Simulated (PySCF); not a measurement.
C2H7ClSSi. Atoms are numbered in the order given.

```xyz
12

C     -1.3880    -0.1689    -1.5515
Si    -0.3518    -0.0372     0.0000
C     -1.3880    -0.1689     1.5515
S      0.8540     1.7583     0.0000
Cl     1.0446    -1.5884     0.0000
H     -2.1138     0.6595    -1.6017
H     -0.7501    -0.1244    -2.4468
H     -1.9465    -1.1190    -1.5633
H     -0.7501    -0.1244     2.4468
H     -1.9465    -1.1190     1.5633
H     -2.1138     0.6595     1.6017
H     -0.2205     2.5843     0.0000
```

Geometry optimised at B3LYP-D3(BJ)/def2-SVP. The values are those of a single conformer.

The numbers are results of PBE/def2-TZVP (PySCF), not measurements.

ESP charges are fitted to the potential on shells at 1.4 to 2.0 van der Waals radii. Atomic charges (e):

```
atom  Löwdin  ESP fit    IAO  Mulliken  meta-Löwdin
----  ------  -------  -----  --------  -----------
C1     -0.45    -0.87  -0.74     -0.43        -0.61
Si2    -0.33     0.62   1.02      0.41         0.89
C3     -0.45    -0.87  -0.74     -0.43        -0.61
S4      0.14    -0.33  -0.32     -0.29        -0.31
Cl5     0.22    -0.15  -0.32     -0.24        -0.30
H6      0.13     0.24   0.16      0.13         0.14
H7      0.14     0.21   0.17      0.15         0.14
H8      0.14     0.25   0.17      0.14         0.14
H9      0.14     0.21   0.17      0.15         0.14
H10     0.14     0.25   0.17      0.14         0.14
H11     0.13     0.24   0.16      0.13         0.14
H12     0.06     0.19   0.10      0.15         0.11
```

Computed Mayer and Wiberg (Löwdin basis) orders of the bonds:
```json
[
 {"bond": "C1–Si2", "Mayer": "0.98", "Wiberg": "1.22"},
 {"bond": "Si2–C3", "Mayer": "0.98", "Wiberg": "1.22"},
 {"bond": "Si2–S4", "Mayer": "1.16", "Wiberg": "1.57"},
 {"bond": "Si2–Cl5", "Mayer": "1.15", "Wiberg": "1.75"},
 {"bond": "C1–H6", "Mayer": "0.93", "Wiberg": "0.89"},
 {"bond": "C1–H7", "Mayer": "0.94", "Wiberg": "0.89"},
 {"bond": "C1–H8", "Mayer": "0.94", "Wiberg": "0.89"},
 {"bond": "C3–H9", "Mayer": "0.94", "Wiberg": "0.89"},
 {"bond": "C3–H10", "Mayer": "0.94", "Wiberg": "0.89"},
 {"bond": "C3–H11", "Mayer": "0.93", "Wiberg": "0.89"},
 {"bond": "S4–H12", "Mayer": "0.93", "Wiberg": "1.01"}
]
```
